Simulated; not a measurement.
The numbers below are computed, except where a source is named.
Isoelectronic series with 17 electrons, each ion in its NIST ground configuration. Level of theory: scalar-relativistic Kohn-Sham, r2SCAN, spin-unpolarised, spherical densities, finite nucleus; meta-GGA in the generalised Kohn-Sham scheme; Fermi nuclear charge, rms radius of each element as measured or else 0.836 A^(1/3) + 0.57 fm (a radial shooting solver on a logarithmic mesh with Libxc functionals). Total energies (hartree) and mean radii <r> (bohr):

| ion | configuration | E (hartree) | 3p | 3s | 2p | 2s |
|---|---|---|---|---|---|---|
| Cl | [Ne] 3s2 3p5 | -461.58495 | 1.837 | 1.545 | 0.4063 | 0.4425 |
| Ti5+ | [Ne] 3s2 3p5 | -846.74893 | 0.9959 | 0.9559 | 0.2891 | 0.3235 |
| Co10+ | [Ne] 3s2 3p5 | -1355.11596 | 0.7008 | 0.6962 | 0.2238 | 0.2539 |
| Ge15+ | [Ne] 3s2 3p5 | -1988.32379 | 0.5427 | 0.5479 | 0.1823 | 0.2083 |
| Rb20+ | [Ne] 3s2 3p5 | -2748.69978 | 0.4430 | 0.4513 | 0.1535 | 0.1761 |
| Mo25+ | [Ne] 3s2 3p5 | -3639.15288 | 0.3741 | 0.3831 | 0.1324 | 0.1520 |
| Ag30+ | [Ne] 3s2 3p5 | -4663.20864 | 0.3235 | 0.3321 | 0.1162 | 0.1334 |
| Te35+ | [Ne] 3s2 3p5 | -5825.06148 | 0.2847 | 0.2925 | 0.1034 | 0.1184 |
| La40+ | [Ne] 3s2 3p5 | -7129.6890 | 0.2539 | 0.2607 | 0.09301 | 0.1062 |
| Sm45+ | [Ne] 3s2 3p5 | -8582.9172 | 0.2289 | 0.2345 | 0.08438 | 0.09591 |
| Ho50+ | [Ne] 3s2 3p5 | -10191.6801 | 0.2081 | 0.2126 | 0.07710 | 0.08714 |
| Hf55+ | [Ne] 3s2 3p5 | -11964.0868 | 0.1905 | 0.1939 | 0.07086 | 0.07955 |
| Ir60+ | [Ne] 3s2 3p5 | -13909.8720 | 0.1754 | 0.1777 | 0.06546 | 0.07289 |
| Pb65+ | [Ne] 3s2 3p5 | -16040.4638 | 0.1624 | 0.1634 | 0.06072 | 0.06697 |
| Fr70+ | [Ne] 3s2 3p5 | -18369.4601 | 0.1509 | 0.1508 | 0.05653 | 0.06166 |
| U75+ | [Ne] 3s2 3p5 | -20913.7180 | 0.1408 | 0.1394 | 0.05280 | 0.05683 |

Timing: 16 timed runs behind this took 0.05 to 0.06 s of wall time each (median 0.06 s), on one thread (processor not recorded).
